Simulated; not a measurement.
Species: Rb III. Configuration: [Ar] 3d9.5 4s2 4p5 5s0.5 (fractional occupations, a model configuration).

All-electron calculation, scalar-relativistic Kohn-Sham, AM05, spin-polarised, spherical densities, finite nucleus; open shells are filled with parallel spins first (spin-orbit coupling, left out, can overturn this in heavy ions); Fermi nuclear charge, rms radius 4.2036 fm. Program: a radial shooting solver on a logarithmic mesh with Libxc functionals.

Energy parts (Ry):
total: -5949.05809
kinetic: 6091.47746
electron-nucleus: -14271.02014
Hartree: 2422.78578
exchange-correlation: -192.30119

Orbitals (lengths in bohr, moments of r in powers of bohr; r(max) is where P^2 peaks):
| orbital | occ. | eigenvalue (Ry) | r(max) |
|---|---|---|---|
| 1s up | 1 | -1105.765 | 0.02631 |
| 1s down | 1 | -1105.755 | 0.02631 |
| 2s up | 1 | -149.9227 | 0.1497 |
| 2s down | 1 | -149.8708 | 0.1497 |
| 2p up | 3 | -133.2561 | 0.1197 |
| 2p down | 3 | -133.2126 | 0.1197 |
| 3s up | 1 | -24.14697 | 0.4504 |
| 3s down | 1 | -24.07473 | 0.4505 |
| 3p up | 3 | -18.79791 | 0.4453 |
| 3p down | 3 | -18.72437 | 0.4455 |
| 3d up | 5 | -9.95149 | 0.3898 |
| 3d down | 4.5 | -9.87145 | 0.3901 |
| 4s up | 1 | -4.05970 | 1.227 |
| 4s down | 1 | -3.97181 | 1.228 |
| 4p up | 3 | -2.78807 | 1.361 |
| 4p down | 2 | -2.70376 | 1.364 |
| 4d up | 0 | -1.12170 | 1.879 |
| 5s up | 0.5 | -1.08166 | 3.210 |
| 4d down | 0 | -1.05096 | 1.895 |
| 5s down | 0 | -1.02859 | 3.246 |
| 5p up | 0 | -0.80639 | 3.807 |

The highest occupied level is 5s up at -14.717 eV. The configuration is held as typed, so some empty levels lie below it. The spin density at the nucleus is 4.617 e/bohr^3 (1s -0.248, 2s -0.909, 3s 0.609, 4s 0.167, 5s 4.997). The electron density at the nucleus is 5.562e+04 e/bohr^3 (large components only).

Run time: the calculation behind this took 0.2 s of wall time on one thread (processor not recorded).
